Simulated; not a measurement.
Species: the curium ion Cm3+. Configuration: [Rn] 5f7. Method: non-relativistic Kohn-Sham, PBE, spin-polarised, spherical densities, point nucleus; open shells are filled with parallel spins first (spin-orbit coupling, left out, can overturn this in heavy ions); relativity is left out, which matters for an element this heavy; computed with a radial shooting solver on a logarithmic mesh with Libxc functionals.

X-ray form factor f0, the Fourier transform of the density (f0(0) = 93):

sin(theta)/lambda (1/angstrom),f0 (electrons)
0.05,92.048
0.1,89.376
0.15,85.459
0.2,80.884
0.25,76.163
0.3,71.639
0.4,63.707
0.5,57.188
0.6,51.685
0.8,42.892
1,36.422
1.25,30.278
1.5,25.203
2,17.779

Cost: the calculation behind this needed 0.3 s of wall time on one thread (processor not recorded).
